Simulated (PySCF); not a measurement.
# Run times: lawrencium in dyall-v2z

Measured wall times of calculations with PySCF 2.14 in dyall-v2z (26s23p17d12f, 264 functions), with two-component X2C-1e, run from one Python driver. Hardware: 8 threads of Neoverse-V2 on a shared host, 24 GiB allowed. The two-electron integrals over 264 functions were computed once and kept in memory (10 CPU seconds with the set-up); the times below exclude them.

Launch command (the driver calls PySCF for each step listed in the task file):

```bash
OMP_NUM_THREADS=8 python sorun2.py TASK.json OUT
```

| species | step | iterations | wall time (s) |
| --- | --- | --- | --- |
| Lr³⁺ [Rn] 5f14 | GHF, spin-free | 7 | 34 |
| Lr³⁺ [Rn] 5f14 | GMP2 (40 electrons), spin-free |  | 37 |
| Lr³⁺ [Rn] 5f14 | GMP2 (40 electrons), screened spin-orbit |  | 12 |
| Lr⁴⁺ [Rn] 5f13 | GHF, spin-free | 7 | 34 |
| Lr⁴⁺ [Rn] 5f13 | GMP2 (39 electrons), spin-free |  | 12 |
| Lr⁴⁺ [Rn] 5f13 | GHF, screened spin-orbit | 8 | 42 |
| Lr⁴⁺ [Rn] 5f13 | GMP2 (39 electrons), screened spin-orbit |  | 11 |

(1) Roughly how long does GHF, screened spin-orbit take for Lr³⁺ [Rn] 5f14 here?

Peak memory of the process: 10 GiB. Times on a shared host vary from run to run.

Results:

(1) About 63 s.
